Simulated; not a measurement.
Reactions of `N=C(O)[SiH3]`.

Isolated molecules relaxed with PBE0-D4/def2-TZVP; ΔE leaves out vibrations. CCSD(T)/CBS is the MP2 limit (def2-TZVPP, def2-QZVPP) plus CCSD(T) − MP2 in def2-TZVPP, frozen cores. This one scheme is used for every species. Functionals use def2-TZVPP. B3LYP here is the variant with VWN-RPA as its local correlation; programs differ in this. def2 core potentials past Kr. For In, Te outer-core shells are correlated without core-valence functions, which leaves a few kJ/mol of doubt a bond. One conformer a species, not always the lowest.

| reaction | B3LYP-D4 (kJ/mol) | PBE0-D4 (kJ/mol) |
| --- | --- | --- |
| `N=C(O)[SiH3]` + H₂Te → `N=C([SiH3])[TeH]` + H₂O | 15 | 18 |
| `N=C(O)[SiH3]` + `FC1C[SiH2]1` → `F[C@H]1C[Si@H]1[SiH3]` + `N=CO` | -26 | -36 |
| `N=C(O)[SiH3]` + `C#CN` → `NC#C[SiH3]` + `N=CO` | -58 | -60 |
| `N=C(O)[SiH3]` + silanol → `N=C([SiH3])O[SiH3]` + H₂O | 2 | 3 |
| `N=C(O)[SiH3]` + `OC[SiH2]S` → `[SiH3]OC[SiH2]S` + `N=CO` | -102 | -93 |
| `N=C(O)[SiH3]` + `OC(O)[SiH3]` → `OC([SiH3])O[SiH3]` + `N=CO` | -98 | -89 |
| `N=C(O)[SiH3]` + `[NH2][AlH2]` → `N=C(O)[NH][AlH2]` + SiH₄ | -7 | -12 |
| `N=C(O)[SiH3]` + `[OH][InH2]` → `N=C(O)[O][InH2]` + SiH₄ | -6 | -10 |
| `N=C(O)[SiH3]` + `OB(O)Cl` → `OB(Cl)O[SiH3]` + `N=CO` | -101 | -93 |
| `N=C(O)[SiH3]` + `N[Si](N)(O)O` → `N[Si](N)(O)O[SiH3]` + `N=CO` | -120 | -112 |

Problem. Give the CCSD(T)/CBS values in the same order. (Best estimate.)

Solution. Computed: 3, -25, -56, -1, -99, -95, -1, 0, -100, -118 kJ/mol.

Largest T1 diagnostic: 0.017, for `[OH][InH2]`.

Wall-clock times of runs on species here (3 to 14 atoms): PBE0-D4/def2-TZVPP single point (24 runs), 0.2 to 10 s each on 2 to 4 threads, plus one NVIDIA H100 GPU for one of the runs; PBE0-D4/def2-TZVP vibrational analysis (18 runs), 0.8 s to 4.9 min each on 2 to 4 threads, plus one NVIDIA H100 GPU for one of the runs. They ran on various AMD EPYC, Arm Neoverse and Intel Xeon processors (where recorded). Some hosts and some GPUs were shared with other jobs. The program was a development build.
